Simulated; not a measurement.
C11H13MoN⁺, that is MoCp2(NMe) with one electron fewer. The state is a doublet with charge 1. Geometry PBE-D4/def2-SVP, that of the neutral singlet; atoms count from 1.

```tsv
atom	x (Å)	y (Å)	z (Å)
Mo1	-0.067	0.119	0.061
C2	0.159	-2.297	-0.535
C3	-0.960	-2.035	0.334
C4	-0.411	-1.581	1.580
C5	1.011	-1.446	1.445
C6	1.347	-1.940	0.135
H7	0.088	-2.662	-1.565
H8	-2.008	-2.281	0.127
H9	-0.993	-1.320	2.473
H10	1.721	-1.160	2.229
H11	2.359	-1.980	-0.285
C12	1.683	0.456	-1.801
C13	1.433	1.610	-0.968
C14	0.074	2.006	-1.214
C15	-0.548	1.023	-2.057
C16	0.493	0.104	-2.455
H17	2.633	-0.090	-1.854
H18	2.188	2.174	-0.408
H19	-0.423	2.879	-0.780
H20	-1.563	1.063	-2.470
H21	0.352	-0.765	-3.109
N22	-0.982	1.064	1.203
C23	-1.733	1.641	2.250
H24	-1.928	0.905	3.071
H25	-1.202	2.509	2.705
H26	-2.723	2.004	1.889
```

In the def2 sets Mo takes a core potential; there is no spin–orbit coupling.

(1) Estimate the Mulliken populations from the PBE0/def2-SVP orbitals of the program.

(2) Where does the spin sit?

(3) And the Mayer bond orders between heavy atoms (over 0.3)?

Answers

(1) 
| atom | charge (e) | spin (α − β) | d electrons |
| --- | --- | --- | --- |
| Mo1 | 0.12 | 1.21 | 4.53 |
| C2 | 0.00 | -0.01 | – |
| C3 | -0.02 | 0.00 | – |
| C4 | 0.03 | -0.02 | – |
| C5 | -0.02 | 0.00 | – |
| C6 | 0.00 | -0.01 | – |
| H7 | 0.09 | 0.00 | – |
| H8 | 0.11 | 0.00 | – |
| H9 | 0.09 | 0.00 | – |
| H10 | 0.11 | 0.00 | – |
| H11 | 0.10 | 0.00 | – |
| C12 | 0.01 | 0.00 | – |
| C13 | -0.05 | 0.01 | – |
| C14 | 0.04 | -0.03 | – |
| C15 | -0.05 | 0.01 | – |
| C16 | 0.00 | 0.00 | – |
| H17 | 0.09 | 0.00 | – |
| H18 | 0.11 | 0.00 | – |
| H19 | 0.10 | 0.00 | – |
| H20 | 0.11 | 0.00 | – |
| H21 | 0.09 | 0.00 | – |
| N22 | -0.37 | -0.19 | – |
| C23 | 0.01 | 0.02 | – |
| H24 | 0.09 | -0.01 | – |
| H25 | 0.11 | -0.01 | – |
| H26 | 0.11 | -0.01 | – |
Mulliken values depend strongly on the basis.

(2) Summed by element: Mo 1.21, C -0.02, H -0.01, N -0.19, of 1 unpaired in all. Largest on single atoms: Mo1 1.21, N22 -0.19, C14 -0.03.

(3) Mo1–C2 0.32 (2.50 Å); Mo1–C3 0.50 (2.35 Å); Mo1–C4 0.39 (2.31 Å); Mo1–C5 0.50 (2.35 Å); Mo1–C6 0.32 (2.50 Å); Mo1–C13 0.51 (2.35 Å); Mo1–C14 0.41 (2.28 Å); Mo1–C15 0.51 (2.35 Å); Mo1–N22 2.08 (1.74 Å); C2–C3 1.10 (1.44 Å); C2–C6 1.25 (1.41 Å); C3–C4 1.10 (1.44 Å); C4–C5 1.11 (1.43 Å); C5–C6 1.10 (1.44 Å); C12–C13 1.11 (1.44 Å); C12–C16 1.30 (1.40 Å); C13–C14 1.09 (1.44 Å); C14–C15 1.10 (1.44 Å); C15–C16 1.10 (1.45 Å); N22–C23 1.01 (1.41 Å).
